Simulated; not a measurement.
The same group exchange along the group B, Al, Ga, In.

Calculated with an electronic-structure code (gas phase, PBE0-D4/def2-TZVP geometries, no zero-point term in ΔE). CCSD(T)/CBS adds triple-zeta CCSD(T) − MP2 to the extrapolated MP2 energy (def2 sets, frozen cores). For Ga outer-core shells are correlated without core-valence functions, which leaves a few kJ/mol of doubt a bond. Scalar relativity is left out up to krypton. One conformer a species, not always the lowest.

(1) Order these by ΔE at CCSD(T)/CBS, lowest first. (An estimate is asked.)
A. `C=[CH][Al]([Cl])[Cl]` + `CCC(C)Cl` → `C=[CH][AlH][Cl]` + `CCC(Cl)CCl`
B. `C=[CH][Ga]([Cl])[Cl]` + `CCC(C)Cl` → `C=[CH][GaH][Cl]` + `CCC(Cl)CCl`
C. `C=CB(Cl)Cl` + `CCC(C)Cl` → `C=CBCl` + `CCC(Cl)CCl`

Largest T1 diagnostic: 0.012, for `C=[CH][GaH][Cl]`.

Answers

(1) C (+145.6 kJ/mol), B (+184.3 kJ/mol), A (+228.5 kJ/mol).

Wall-clock times of runs on species here: PBE0-D4/def2-TZVP vibrational analysis (7 runs), 76 s to 4.6 min each. They ran on 2 to 4 threads of Arm Neoverse V1 or Arm Neoverse V2 (where recorded). Some shared hosts; development build.
